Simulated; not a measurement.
All-electron atom: the terbium ion Tb4+ in [Xe] 4f7 (the NIST ground configuration). All-electron calculation, scalar-relativistic Kohn-Sham, B86b exchange with PBE correlation, spin-unpolarised, spherical densities, point nucleus. Program: a radial shooting solver on a logarithmic mesh with Libxc functionals.

Local quantities along the radius. ELF = 1/(1 + alpha^2) is the electron localisation function; alpha = (tau - tau_W)/tau_unif compares the Pauli kinetic energy density with that of the uniform gas. tau is taken from the large components.

```
   r/bohr * ELF (the largest magnitude, 0.999, reaches the edge; | marks zero)
 0.002031 |                                                      *
 0.002327 |                                                      *
 0.002666 |                                                      *
 0.003079 |                                                      *
 0.003528 |                                                      *
 0.004042 |                                                      *
  0.00463 |                                                      *
 0.005348 |                                                      *
 0.006127 |                                                      *
 0.007019 |                                                      *
 0.008042 |                                                      *
 0.009287 |                                                     *
  0.01064 |                                                     *
  0.01219 |                                                    *
  0.01397 |                                                  *
  0.01613 |                                               *
  0.01848 |                                         *
  0.02117 |                                 *
  0.02426 |                         *
  0.02801 |                   *
  0.03209 |                 *
  0.03677 |                   *
  0.04212 |                         *
  0.04865 |                                *
  0.05574 |                                      *
  0.06386 |                                        *
  0.07316 |                                       *
  0.08449 |                                 *
   0.0968 |                         *
   0.1109 |                   *
   0.1271 |                  *
   0.1467 |                         *
   0.1681 |                                 *
   0.1926 |                                       *
   0.2207 |                                       *
   0.2548 |                                 *
    0.292 |                   *
   0.3345 |            *
   0.3832 |                *
   0.4426 |                             *
   0.5071 |                                      *
   0.5809 |                                       *
   0.6656 |                                  *
   0.7686 |                        *
   0.8806 |                 *
    1.009 |                 *
    1.156 |                       *
    1.335 |                                *
    1.529 |                                    *
    1.752 |                                    *
    2.007 |                             *
    2.318 |                  *
    2.656 |       *
    3.043 | *
    3.486 *
    4.026 *
    4.613 *
```

On this mesh the ELF has minima near r = 0.032, 0.13, 0.33, 1.0 bohr, which separate the shells, and maxima near 0.064 (0.74), 0.22 (0.74), 0.58 (0.72), 1.5 (0.68).

Self-consistent cycle (total energy in hartree, residual of the potential): 1: -11689.60474, 2e+01; 2: -11703.05914, 8e+00; 3: -11706.63651, 8e-01; 4: -11706.56463, 1e+00; 5: -11706.75024, 8e-02; 6: -11706.75569, 4e-03; 7: -11706.75568, 1e-03; 8: -11706.75569, 5e-04; 9: -11706.75569, 2e-04; 10: -11706.75569, 6e-05; 11: -11706.75569, 2e-05; 12: -11706.75569, 2e-08; 13: -11706.75569, 3e-09.

Timing: the calculation behind this took 0.14 s (wall time) on one thread (processor not recorded).
